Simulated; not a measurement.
Results of a calculation; reference values are marked as such.
All-electron atom: Hg XXXVII in [Ar] 3d10 4s1 4p6 4d8 5d1 (not the ground configuration).

Code: a radial shooting solver on a logarithmic mesh with Libxc functionals. Model: scalar-relativistic Kohn-Sham, exchange-only LDA, spin-polarised, spherical densities, finite nucleus; open shells are filled with parallel spins first (spin-orbit coupling, left out, can overturn this in heavy ions); Fermi nuclear charge, rms radius 5.4648 fm.

Energy parts (eV):
part                   energy
total              -512217.64
kinetic             577015.38
electron-nucleus  -1206915.18
Hartree             125614.05
exchange             -7931.88

Orbitals (lengths in bohr, moments of r in powers of bohr; <r^-3> diverges for s and p1/2):
1s up: occ. 1; eigenvalue (eV) -84585.37; <1/r> 97.45; <r> 0.01660; <r^2> 0.0003814
1s down: occ. 1; eigenvalue (eV) -84583.84; <1/r> 97.45; <r> 0.01660; <r^2> 0.0003814
2s up: occ. 1; eigenvalue (eV) -16244.19; <1/r> 22.86; <r> 0.06998; <r^2> 0.005805
2s down: occ. 1; eigenvalue (eV) -16240.59; <1/r> 22.87; <r> 0.06998; <r^2> 0.005804
2p up: occ. 3; eigenvalue (eV) -14226.29; <1/r> 20.27; <r> 0.06331; <r^-3> 26750; <r^2> 0.004901
2p down: occ. 3; eigenvalue (eV) -14223.13; <1/r> 20.28; <r> 0.06330; <r^-3> 26760; <r^2> 0.004901
3s up: occ. 1; eigenvalue (eV) -4995.408; <1/r> 8.534; <r> 0.1798; <r^2> 0.03693
3s down: occ. 1; eigenvalue (eV) -4992.449; <1/r> 8.536; <r> 0.1797; <r^2> 0.03690
3p up: occ. 3; eigenvalue (eV) -4410.769; <1/r> 7.778; <r> 0.1808; <r^-3> 6247; <r^2> 0.03785
3p down: occ. 3; eigenvalue (eV) -4407.677; <1/r> 7.780; <r> 0.1807; <r^-3> 6250; <r^2> 0.03782
3d up: occ. 5; eigenvalue (eV) -3800.998; <1/r> 7.309; <r> 0.1635; <r^-3> 770.1; <r^2> 0.03118
3d down: occ. 5; eigenvalue (eV) -3797.473; <1/r> 7.310; <r> 0.1634; <r^-3> 770.2; <r^2> 0.03116
4s up: occ. 1; eigenvalue (eV) -2116.783; <1/r> 3.985; <r> 0.3712; <r^2> 0.1549
4s down: occ. 0; eigenvalue (eV) -2108.006; <1/r> 3.984; <r> 0.3712; <r^2> 0.1550
4p up: occ. 3; eigenvalue (eV) -1906.274; <1/r> 3.675; <r> 0.3859; <r^-3> 1899; <r^2> 0.1685
4p down: occ. 3; eigenvalue (eV) -1897.602; <1/r> 3.674; <r> 0.3860; <r^-3> 1896; <r^2> 0.1685
4d up: occ. 5; eigenvalue (eV) -1669.211; <1/r> 3.423; <r> 0.3873; <r^-3> 225.2; <r^2> 0.1716
4d down: occ. 3; eigenvalue (eV) -1660.529; <1/r> 3.423; <r> 0.3873; <r^-3> 225.2; <r^2> 0.1716
5s up: occ. 0; eigenvalue (eV) -1150.601; <1/r> 2.207; <r> 0.6578; <r^2> 0.4827
5s down: occ. 0; eigenvalue (eV) -1141.824; <1/r> 2.212; <r> 0.6570; <r^2> 0.4817
5p up: occ. 0; eigenvalue (eV) -1059.723; <1/r> 2.064; <r> 0.6880; <r^-3> 758.3; <r^2> 0.5300
5p down: occ. 0; eigenvalue (eV) -1050.725; <1/r> 2.069; <r> 0.6874; <r^-3> 762.5; <r^2> 0.5292
5d up: occ. 1; eigenvalue (eV) -953.6827; <1/r> 1.936; <r> 0.7113; <r^-3> 90.96; <r^2> 0.5707
5d down: occ. 0; eigenvalue (eV) -944.6516; <1/r> 1.940; <r> 0.7107; <r^-3> 91.53; <r^2> 0.5703

The highest occupied level is 5d up at -953.68 eV. The configuration is held as typed, so some empty levels lie below it. The spin density at the nucleus is 10288 e/bohr^3 (1s 25, 2s -14, 3s -11, 4s 10287). Summed over all electrons, <r^2> = 3.764 bohr^2, which gives a Langevin (diamagnetic) susceptibility term of -2.98 x 10^-6 cm^3/mol. The electron density at the nucleus is 2.48e+06 e/bohr^3 (large components only). Spin moment in Bohr magnetons: 4.

Time and hardware: the run behind this needed 0.25 s (wall time) on one thread (processor not recorded).
